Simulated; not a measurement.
Two isomers of C2H4FNSi: A = `N#C[SiH2]CF`, B = `FC1=C[SiH2]N1`.

Program: an electronic-structure code. Geometries: PBE0-D4/def2-TZVP. ΔE: electronic, gas phase. CCSD(T)/CBS is the MP2 limit (def2-TZVPP, def2-QZVPP) plus CCSD(T) − MP2 in def2-TZVPP, frozen cores. DFT in def2-TZVPP. B3LYP here is the variant with VWN-RPA as its local correlation; programs differ in this. Each species was taken in one conformer, which may not be the lowest.

Question: Which isomer does CCSD(T)/CBS put lower? Give the gap. (Best estimate.)

Answer: the program gave: A, by 22.3 kJ/mol.

Question: Give E(B) − E(A) in kJ/mol with MP2/def2-TZVPP, CCSD/def2-TZVPP, r2SCAN-D4, PBE-D4, B3LYP, B3LYP-D4, CCSD(T)/def2-TZVPP. (Estimate.)

Answer: the program gave: MP2/def2-TZVPP 24.4, CCSD/def2-TZVPP 33.6, r2SCAN-D4 -5.0, PBE-D4 -7.4, B3LYP 26.3, B3LYP-D4 22.3, CCSD(T)/def2-TZVPP 30.1. The order is the other way round with r2SCAN-D4, PBE-D4.

Question: Does the order hold for the free energy at 298.15 K (harmonic terms from PBE0-D4)? (An estimate is asked.)

Answer: Computed: Yes: G(B) − G(A) = +35.1 kJ/mol, for one conformer each.

Largest T1 diagnostic: 0.013.

Leaving LDA and LC-ωPBE aside and taking each functional with its dispersion term where it has one, the values, not all of them listed here, spread over 45.7 kJ/mol, from HSE06-D4 to BLYP-D4. LDA lies −55.9 kJ/mol from PBE without D4. In def2-TZVPP, CCSD(T) changes the Hartree–Fock value by −21.9 kJ/mol (the triples alone add −3.6 kJ/mol) and MP2 changes it by −27.5 kJ/mol.

Wall times of runs on species here (9 atoms): BLYP-D4/def2-TZVPP single point (2 runs), 2.6 to 3.1 s each; PBE0-D4/def2-TZVPP single point (2 runs), 3.7 to 3.9 s each; MP2/def2-QZVPP single point (2 runs), 26 s each; PBE0-D4/def2-TZVP vibrational analysis (2 runs), 2.8 to 3 min each. They ran on 2 threads of Arm Neoverse V1 or Arm Neoverse V2. The hosts were shared, so the times are rough. The program was a development build.
